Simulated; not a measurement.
Reaction (cleavage of the Si–Ge bond): `C[Si](F)(F)[GeH3]` + ethanol → `CCO[Si](C)(F)F` + GeH₄

Calculated with an electronic-structure code (gas phase, PBE0-D4/def2-TZVP geometries, no zero-point term in ΔE). CCSD(T)/CBS is the MP2 limit (def2-TZVPP, def2-QZVPP) plus CCSD(T) − MP2 in def2-TZVPP, frozen cores. DFT in def2-TZVPP. B3LYP here is the variant with VWN-RPA as its local correlation; programs differ in this. For Ge outer-core shells are correlated without core-valence functions, which leaves a few kJ/mol of doubt a bond. Scalar relativity is left out up to krypton. Each species was taken in one conformer, which may not be the lowest.

```json
{"level": "B3LYP-D4", "ΔE (kJ/mol)": "-122.9"}
{"level": "SCS-MP2/def2-QZVPP", "ΔE (kJ/mol)": "-129.7"}
```

Question: What does CCSD(T)/CBS give? (Best estimate.)

Answer: Computed: -122.2 kJ/mol. The listed levels differ from it by -0.7, -7.5 kJ/mol.

Largest T1 diagnostic among the species: 0.012.

In def2-TZVPP, CCSD(T) changes the Hartree–Fock value by +19.7 kJ/mol (the triples alone add +2.2 kJ/mol) and MP2 changes it by +16.9 kJ/mol. The D4 term adds −3.7 kJ/mol with B3LYP and −2.3 kJ/mol with PBE0; it sums over pairs of atoms, weighted by their polarisabilities, and B3LYP, whose exchange is more repulsive, gets the larger term. From PBE to PBE0 (25 % exact exchange), in def2-TZVPP and without D4, ΔE moves by −9.6 kJ/mol.

CCSD(T)/CBS has its own doubt, a few kJ/mol and more with outer-core shells, so smaller differences from it don't rank the levels.

Wall-clock times of runs on species here (5 to 15 atoms): PBE0-D4/def2-TZVPP single point (4 runs), 0.7 to 5 s each on 2 threads, plus one NVIDIA H100 GPU for one of the runs; PBE0-D4/def2-TZVP vibrational analysis (2 runs), 17 to 63 s each on 2 threads. The processor was AMD EPYC 7R13 (where recorded). Some hosts and some GPUs were shared with other jobs. The program was a development build.
